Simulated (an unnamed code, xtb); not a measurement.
One start, two levels: C2H5Si (intended: SMILES [CH2][Si]C), torsions set: C1-Si2-C3-H6 = 180 deg, H4-C1-Si2-C3 = 180 deg.

```xyz
8

C      0.4405     1.1483    -1.2722
Si     0.7516     0.5564     0.3821
C     -0.2463    -0.9764     0.9508
H      0.9784     2.0107    -1.6408
H     -0.5730     1.1077    -1.6527
H      0.0324    -1.2364     1.9701
H     -1.3130    -0.7611     0.9375
H     -0.0709    -1.8492     0.3252
```
Charge 0, spin multiplicity 2.

With GFN2-xTB in xtb 6.7.1 the first stationary point (minimum) lies 3.07 kJ/mol below the start; the intended bonds are there; point group C1.

**Question.** What does r2SCAN0/def2-TZVP, unrestricted (unnamed code) give from the same start?

**Answer.** The same connectivity: the first stationary point (minimum) lies 19.92 kJ/mol below the start; the intended bonds are there; point group Cs.
Bonds (Å): C1–Si2 1.701, C1–H4 1.079, C1–H5 1.083, Si2–C3 1.872, C3–H6 1.087, C3–H7 1.089, C3–H8 1.087; angles (°): Si2–C1–H4 123.2, Si2–C1–H5 121.2, H4–C1–H5 115.6, C1–Si2–C3 123.1, Si2–C3–H6 111.3, Si2–C3–H7 107.9, Si2–C3–H8 111.3, H6–C3–H7 109.0, H6–C3–H8 108.2, H7–C3–H8 109.0. GFN2-xTB: This xTB method has no spin polarisation; the multiplicity only sets the occupations.
r2SCAN0: <S²> = 0.79. Bonds are judged by distance (1.2 times the sum of covalent radii, 1.32 for bridging hydrogen, 1.5 where pieces are held stiffly; atoms across a flat four-ring of two O, N, S or halogen bridges, and doubly bridged s-block atoms, are not joined).
